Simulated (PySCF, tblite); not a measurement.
Isomers of C6H10O2SSi. All values are computed: GFN2-xTB (tblite) harmonic vibrations without scaling, gas phase. This tight-binding method is rough: wavenumbers can miss measured ones by several per cent, in bad cases by 10 to 20. Modes of hydrogen on silicon can be 10 to 20 % off. One conformer each.

Electronic energies: PBE0/pcSseg-1 single points on the GFN2-xTB geometries (PySCF, gas phase).

```json
{"SMILES": "CS[C@@H]1CC([SiH2]C=O)=CO1", "electronic energy, lowest = 0 (kcal/mol)": "79.9"}
{"SMILES": "C=C1C[C@H](C(=O)O[SiH2]C)S1", "electronic energy, lowest = 0 (kcal/mol)": "34.6"}
{"SMILES": "CC(=S)C[C@H]1OCC(=O)[SiH2]1", "electronic energy, lowest = 0 (kcal/mol)": "81.7"}
{"SMILES": "COc1csc(CO[SiH3])c1", "electronic energy, lowest = 0 (kcal/mol)": "58.4"}
{"SMILES": "O=CO[C@@H]1C[C@@]12C[C@@H]2S[SiH3]", "electronic energy, lowest = 0 (kcal/mol)": "80.4"}
{"SMILES": "O=COCC(=S)[C@H]1CC[SiH2]1", "electronic energy, lowest = 0 (kcal/mol)": "69.4"}
{"SMILES": "CCO[Si@@H](O)c1cccs1", "electronic energy, lowest = 0 (kcal/mol)": "0.0"}
```

Task: How do GFN2-xTB zero-point energies change the relative energies?

Result: 
```tsv
SMILES	ZPE (kcal/mol)	of it from modes above 1550 cm⁻¹	electronic (kcal/mol)	with ZPE, lowest = 0 (kcal/mol)	lowest mode (cm⁻¹)	rings
CCO[Si@@H](O)c1cccs1	92.4	43.3	0.0	0.0	9i	1
C=C1C[C@H](C(=O)O[SiH2]C)S1	90.2	46.3	34.6	32.4	26	1
COc1csc(CO[SiH3])c1	89.6	42.1	58.4	55.5	22	1
O=COCC(=S)[C@H]1CC[SiH2]1	91.0	43.0	69.4	68.1	12	1
CS[C@@H]1CC([SiH2]C=O)=CO1	89.7	45.4	79.9	77.3	37	1
O=CO[C@@H]1C[C@@]12C[C@@H]2S[SiH3]	89.4	45.2	80.4	77.4	29	2
CC(=S)C[C@H]1OCC(=O)[SiH2]1	90.9	43.1	81.7	80.2	37	1
```

The zero-point energies span 3.0 kcal/mol, from `O=CO[C@@H]1C[C@@]12C[C@@H]2S[SiH3]` to `CCO[Si@@H](O)c1cccs1`. Slightly imaginary modes are left out of the zero-point energy: `CCO[Si@@H](O)c1cccs1` 8.9i cm⁻¹. The order is unchanged.

Task: And how do the electronic energies of GFN2-xTB itself compare?

Result: `CCO[Si@@H](O)c1cccs1` 0.0; `C=C1C[C@H](C(=O)O[SiH2]C)S1` 31.9; `COc1csc(CO[SiH3])c1` 24.5; `O=COCC(=S)[C@H]1CC[SiH2]1` 72.3; `CS[C@@H]1CC([SiH2]C=O)=CO1` 87.8; `O=CO[C@@H]1C[C@@]12C[C@@H]2S[SiH3]` 63.8; `CC(=S)C[C@H]1OCC(=O)[SiH2]1` 81.0 kcal/mol, lowest = 0. Against the energies above, taken from the same isomer `CCO[Si@@H](O)c1cccs1`, the largest difference is 33.9 kcal/mol.

Task: What do entropy and thermal enthalpy add at 298.15 K and 1 bar (rigid rotor, harmonic oscillator, one conformer each)?

Result: 
```csv
SMILES,point group,symmetry number,S (cal/(mol K)),H − H(0) (kcal/mol),ZPE + H − H(0) − TS (kcal/mol)
C=C1C[C@H](C(=O)O[SiH2]C)S1,C1,1,115.0,8.47,64.3
CS[C@@H]1CC([SiH2]C=O)=CO1,C1,1,111.5,8.36,64.8
O=CO[C@@H]1C[C@@]12C[C@@H]2S[SiH3],C1,1,111.7,8.18,64.2
CC(=S)C[C@H]1OCC(=O)[SiH2]1,C1,1,108.4,7.94,66.5
```

Not tabulated: `CCO[Si@@H](O)c1cccs1` (lowest mode only 9i cm⁻¹); `COc1csc(CO[SiH3])c1` (lowest mode only 22 cm⁻¹); `O=COCC(=S)[C@H]1CC[SiH2]1` (lowest mode only 12 cm⁻¹).

Wall times with 20 atoms in the input: PBE0/pcSseg-1 NMR shielding in PySCF (7 runs), 60 s to 2.3 min each. They ran on one thread of Arm Neoverse N1 or Arm Neoverse V1. The hosts were shared with other jobs.
